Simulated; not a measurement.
Rb, configuration [Ar] 3d10 4s1 4p6 5s1 5p1 (not the ground configuration). Method: scalar-relativistic Kohn-Sham, PBEsol, spin-unpolarised, spherical densities, finite nucleus; Fermi nuclear charge, rms radius 4.2036 fm; computed with a radial shooting solver on a logarithmic mesh with Libxc functionals.

Local quantities along the radius. ELF = 1/(1 + alpha^2) is the electron localisation function; alpha = (tau - tau_W)/tau_unif compares the Pauli kinetic energy density with that of the uniform gas. tau is taken from the large components.

r (bohr),ELF,alpha
0.002146,1.000,0.02040
0.002498,1.000,0.02078
0.002908,1.000,0.02136
0.003386,1.000,0.02215
0.00391,0.999,0.02315
0.004552,0.999,0.02453
0.005299,0.999,0.02633
0.006169,0.999,0.02866
0.007182,0.999,0.03171
0.008361,0.999,0.03575
0.009733,0.998,0.04116
0.01133,0.998,0.04854
0.01319,0.997,0.05886
0.01536,0.995,0.07363
0.01788,0.991,0.09542
0.02081,0.984,0.1286
0.02404,0.970,0.1773
0.02798,0.937,0.2592
0.03257,0.866,0.3929
0.03792,0.731,0.6068
0.04415,0.542,0.9194
0.05139,0.379,1.281
0.05983,0.304,1.513
0.06965,0.326,1.438
0.08109,0.438,1.132
0.0944,0.597,0.8217
0.1099,0.722,0.6198
0.1279,0.779,0.5324
0.1489,0.764,0.5555
0.172,0.663,0.7132
0.2002,0.456,1.093
0.2331,0.286,1.580
0.2714,0.277,1.615
0.3159,0.430,1.152
0.3678,0.634,0.7594
0.4282,0.751,0.5759
0.4985,0.779,0.5333
0.5803,0.732,0.6059
0.6756,0.580,0.8513
0.7865,0.335,1.408
0.9156,0.191,2.056
1.066,0.240,1.782
1.231,0.473,1.056
1.433,0.705,0.6471
1.668,0.764,0.5551
1.942,0.687,0.6750
2.261,0.440,1.129
2.632,0.157,2.318
3.064,0.067,3.726
3.567,0.105,2.921
4.153,0.309,1.495
4.835,0.516,0.9690
5.628,0.520,0.9616
6.552,0.399,1.228
7.567,0.244,1.761
8.809,0.111,2.836
10.26,0.039,4.952
11.94,0.011,9.507
13.9,0.002,20.84
16.18,0.000,54.21

On this mesh the ELF has minima near r = 0.060, 0.27, 0.92, 3.1 bohr, which separate the shells, and maxima near 0.0016 (1.00), 0.13 (0.78), 0.50 (0.78), 1.7 (0.76), 5.6 (0.52).

The calculation behind this took 0.11 s on one thread (processor not recorded).
